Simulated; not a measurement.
Program: an electronic-structure code.

Input:

```yaml
accuracy: low
crystal:
  lattice:
    - [6.98, 0.0, 0.0]
    - [0.0, 6.98, 0.0]
    - [0.0, 0.0, 6.98]
  atoms:
    - { symbol: Li, position: [0.0116261, -0.02701386, 0.01877711] }
    - { symbol: Li, position: [0.55539098, 0.02279363, 0.0742263] }
    - { symbol: Li, position: [-0.01261393, 0.48607689, -0.01918942] }
    - { symbol: Li, position: [0.09475374, 0.0706785, 0.47049924] }
    - { symbol: Li, position: [0.23656133, 0.31910172, 0.22602753] }
    - { symbol: Li, position: [0.5283724, 0.49542953, 0.02525626] }
    - { symbol: Li, position: [0.48605219, -0.01949754, 0.47838491] }
    - { symbol: Li, position: [0.81522824, 0.2793974, 0.2013933] }
    - { symbol: Li, position: [-0.0138444, 0.47053468, 0.57386617] }
    - { symbol: Li, position: [0.24051229, 0.71989662, 0.19672289] }
    - { symbol: Li, position: [0.2903255, 0.24293898, 0.75160213] }
    - { symbol: Li, position: [0.50533177, 0.44076363, 0.50730141] }
    - { symbol: Li, position: [0.76809294, 0.74378983, 0.3237199] }
    - { symbol: Li, position: [0.78401403, 0.27814604, 0.78075317] }
    - { symbol: Li, position: [0.30520576, 0.72838086, 0.71008012] }
    - { symbol: Li, position: [0.7070232, 0.73891934, 0.78763722] }
    - { symbol: H, position: [0.79387102, 0.00302233, 0.14626664] }
basis:
  ecutwfc: 420.0
kpoints:
  mp_grid: { grid: [3, 3, 3] }
hamiltonian:
  xc: lda
scf:
  occupations: { method: fermi_dirac, width: 0.15 }
  lower_state_search: "off"
  max_iter: 54
md:
  timestep: 0.75
  n_steps: 25
  ensemble: nvt_langevin
  temperature: 2100.0
  initial_velocities: maxwell_boltzmann
  seed: 560358
  friction: 0.05
  dt: 0.5
```

Launched with:

```bash
$ dft run input.yaml --threads 1 --pin off --max-ram 3072MiB --backend cpu --events-out ev --progress --plain --runs-dir out
```

**Question.** What does the program answer?

**Answer.** The input was rejected before any iteration.

```
Error: YAML parse error: error: line 43 column 3: unknown field `dt`, expected one of timestep, n_steps, ensemble, temperature, temperature_schedule, friction, pressure, stress_2d, fix_cell, beads, quantum_up_to, nose_hoover, initial_velocities, initial_site_velocities, seed, constraints, density_extrapolation, masses
  --> <input>:43:3
   |
41 |   seed: 560358
42 |   friction: 0.05
43 |   dt: 0.5
   |   ^ unknown field `dt`, expected one of timestep, n_steps, ensemble, temperature, temperature_schedule, friction, pressure, stress_2d, fix_cell, beads, quantum_up_to, nose_hoover, initial_velocities, initial_site_velocities, seed, constraints, density_extrapolation, masses
44 | checkpoint: { write: ck, compress: false, write_wavefunctions: fals…
```

The LDA dynamics run behind this (17 atoms in its input) lasted 0.03 s of wall time on one thread of Arm Neoverse N1. The host was shared with other jobs. The program was a development build.
